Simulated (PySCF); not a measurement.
C4H6F2, SMILES CC(C)=C(F)F. Heavy atoms are numbered as in [CH3:1][C:2]([CH3:3])=[C:4]([F:5])[F:6]. Hydrogens are named by the atom that carries them.

The structure is a stationary point at PBE0-D3(BJ)/def2-SVP.

The numbers are results of M06-2X/def2-TZVP in PySCF, not measurements.

Atomic charges (e), one atom of each kind:

| atom | IAO | meta-Löwdin | Mulliken |
|---|---|---|---|
| C1 (CH3) | -0.41 | -0.33 | -0.43 |
| C2 | -0.09 | -0.07 | -0.10 |
| C4 | 0.55 | 0.52 | 0.41 |
| F5 | -0.27 | -0.26 | -0.18 |
| H on C1 | 0.15 | 0.12 | 0.15 |

Computed Mayer and Wiberg (Löwdin basis) orders of the bonds:
```csv
bond,Mayer,Wiberg
C1–C2,0.95,1.24
C2–C3,0.95,1.24
C2–C4,1.88,1.87
C4–F5,1.09,1.78
C4–F6,1.09,1.78
```
